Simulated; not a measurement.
Values are calculated unless marked as measured or tabulated.
Q: Code: a radial shooting solver on a logarithmic mesh with Libxc functionals. Model: non-relativistic Kohn-Sham, LDA (Slater exchange, VWN5 correlation), spin-polarised, spherical densities, point nucleus; open shells are filled with parallel spins first. Response by self-consistent Sternheimer equations with the Hartree and adiabatic LDA kernel. For heavy and open-shell atoms this level of theory can miss by tens of per cent. Estimate the static dipole polarisabilities of Se6+ ([Ar] 3d10) and Ge4+ ([Ar] 3d10) and the C6 coefficients of the three pairs.

A: alpha = 0.3815 and 0.8473 bohr^3; C6 = 0.5590 (Se6+-Se6+), 0.9306 (Se6+-Ge4+), 1.618 (Ge4+-Ge4+) hartree bohr^6.

Of two timed runs behind this, the shorter needed 1.1 s of wall time and the longer 1.2 s, on one thread (processor not recorded).
